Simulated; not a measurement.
Reaction (ligand exchange at the Sn–Cl bond): `[NH2][SnH2][Cl]` + `C#CO` → `C#C[O][SnH2][NH2]` + HCl

Gas-phase electronic energies from the program, PBE0-D4/def2-TZVP geometries. CCSD(T)/CBS is the MP2 limit (def2-TZVPP, def2-QZVPP) plus CCSD(T) − MP2 in def2-TZVPP, frozen cores. This one scheme is used for every species. Functionals use def2-TZVPP. B3LYP here is the variant with VWN-RPA as its local correlation; programs differ in this. def2 core potentials past Kr. For Sn outer-core shells are correlated without core-valence functions, which leaves a few kJ/mol of doubt a bond. One conformer a species, not always the lowest.

| level | ΔE (kcal/mol) | difference from CCSD(T)/CBS |
| --- | --- | --- |
| PBE-D4 | 9.5 | 0.3 |
| r2SCAN-D4 | 9.4 | 0.2 |
| PBE0-D4 | 10.8 | 1.6 |
| B3LYP-D4 | 9.4 | 0.2 |
| ωB97X-V | 9.9 | 0.7 |
| ωB97M-V | 10.3 | 1.1 |
| B2PLYP | 9.5 | 0.3 |
| PBE | 10.3 | 1.1 |
| r2SCAN | 9.7 | 0.5 |
| PBE0 | 11.5 | 2.3 |
| B3LYP | 10.6 | 1.4 |
| HF/def2-TZVPP | 12.9 | 3.7 |
| MP2/def2-TZVPP | 8.2 | -1.0 |
| SCS-MP2/def2-TZVPP | 8.4 | -0.8 |
| CCSD/def2-TZVPP | 9.2 | 0.0 |
| CCSD(T)/def2-TZVPP | 8.4 | -0.8 |
| HF/def2-QZVPP | 12.7 | 3.5 |
| MP2/def2-QZVPP | 8.6 | -0.6 |
| SCS-MP2/def2-QZVPP | 8.9 | -0.3 |
| HF/CBS(def2) | 12.6 | 3.4 |
| MP2/CBS(def2) | 9.1 | -0.1 |
| CCSD/CBS(def2) | 10.0 | 0.8 |
| CCSD(T)/CBS | 9.2 | 0 |

Largest T1 diagnostic among the species: 0.014.

The D4 term adds −1.1 kcal/mol with B3LYP and −0.7 kcal/mol with PBE0; it sums over pairs of atoms, weighted by their polarisabilities, and B3LYP, whose exchange is more repulsive, gets the larger term. From PBE to PBE0 (25 % exact exchange), in def2-TZVPP and without D4, ΔE moves by +1.2 kcal/mol. In def2-TZVPP, CCSD(T) changes the Hartree–Fock value by −4.5 kcal/mol (the triples alone add −0.8 kcal/mol) and MP2 changes it by −4.6 kcal/mol.

CCSD(T)/CBS has its own doubt, a few kJ/mol and more with outer-core shells, so smaller differences from it don't rank the levels.

Wall-clock times of runs on species here (2 to 10 atoms): B97M-V/def2-TZVPP single point (2 runs), 0.7 to 1.4 s each on 2 to 4 threads; r2SCAN-D4/def2-TZVPP single point (4 runs), 0.6 to 5.5 s each on 2 to 4 threads; wB97M-V/def2-TZVPP single point (4 runs), 0.8 to 13 s each on 2 to 4 threads; MP2/def2-QZVPP single point, 23 s on 4 threads. They ran on various AMD EPYC and Arm Neoverse processors (where recorded). Some hosts were shared with other jobs. The program was a development build.
